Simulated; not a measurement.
Reactions of ClGeH$_{5}$OSi (`Cl[SiH2][O][GeH3]`).

Isolated molecules relaxed with PBE0-D4/def2-TZVP; ΔE leaves out vibrations. CCSD(T)/CBS adds triple-zeta CCSD(T) − MP2 to the extrapolated MP2 energy (def2 sets, frozen cores). This one scheme is used for every species. Functionals use def2-TZVPP. B3LYP here is the variant with VWN-RPA as its local correlation; programs differ in this. Elements past krypton have def2 core potentials. For Ge, Sn outer-core shells are correlated without core-valence functions, which leaves a few kJ/mol of doubt a bond. Scalar relativity is left out up to krypton. Each species was taken in one conformer, which may not be the lowest.

```csv
reaction,CCSD(T)/CBS(def2) (kcal/mol)
`Cl[SiH2][O][GeH3]` + `NBO` → `NBO[SiH2]Cl` + `[OH][GeH3]`,4.4
`Cl[SiH2][O][GeH3]` + `CC1=CC1F` → `F[SiH](Cl)[O][GeH3]` + `CC1=CC1`,-49.3
`Cl[SiH2][O][GeH3]` + `[CH3][SnH2][SiH2]O` → `[CH3][SnH2][SiH2]Cl` + `O[SiH2][O][GeH3]`,?
`Cl[SiH2][O][GeH3]` + `CCO` → `CCO[SiH2]Cl` + `[OH][GeH3]`,?
`Cl[SiH2][O][GeH3]` + `CC[SiH](O)[SiH3]` → `O[SiH]([SiH3])[GeH3]` + `CCO[SiH2]Cl`,23.5
`Cl[SiH2][O][GeH3]` + `N=CO` → `O/C=N/[SiH2]Cl` + `[OH][GeH3]`,14.1
`Cl[SiH2][O][GeH3]` + `[SiH3]C[SiH2]Cl` → `[SiH3][O][GeH3]` + `Cl[SiH2]C[SiH2]Cl`,3.8
`Cl[SiH2][O][GeH3]` + `CNB(F)[SiH3]` → `CNB(F)[SiH2]Cl` + `[SiH3][O][GeH3]`,?
`Cl[SiH2][O][GeH3]` + `C[O][GeH2][Cl]` → `Cl[SiH2][O][GeH2][Cl]` + `C[O][GeH3]`,-1.3
`Cl[SiH2][O][GeH3]` + `CCC` → `CCC[SiH2]Cl` + `[OH][GeH3]`,29.3
```

(1) Fill in the missing values. (An estimate is asked.)

Largest T1 diagnostic: 0.014, for `N=CO`.

Results:

(1) The calculation gave: `Cl[SiH2][O][GeH3]` + `[CH3][SnH2][SiH2]O` → `[CH3][SnH2][SiH2]Cl` + `O[SiH2][O][GeH3]`: -3.7 kcal/mol; `Cl[SiH2][O][GeH3]` + `CCO` → `CCO[SiH2]Cl` + `[OH][GeH3]`: +3.7 kcal/mol; `Cl[SiH2][O][GeH3]` + `CNB(F)[SiH3]` → `CNB(F)[SiH2]Cl` + `[SiH3][O][GeH3]`: +2.6 kcal/mol.

Wall times of runs on species here (6 to 15 atoms): PBE0-D4/def2-TZVPP single point (26 runs), 0.4 to 13 s each on 2 to 4 threads, plus one NVIDIA H100 GPU for 2 of the runs; PBE0-D4/def2-TZVP vibrational analysis (17 runs), 11 s to 7.6 min each on 2 to 4 threads, plus one NVIDIA H100 GPU for one of the runs. They ran on various AMD EPYC, Arm Neoverse and Intel Xeon processors (where recorded). Some hosts and some GPUs were shared, and the program was a development build.
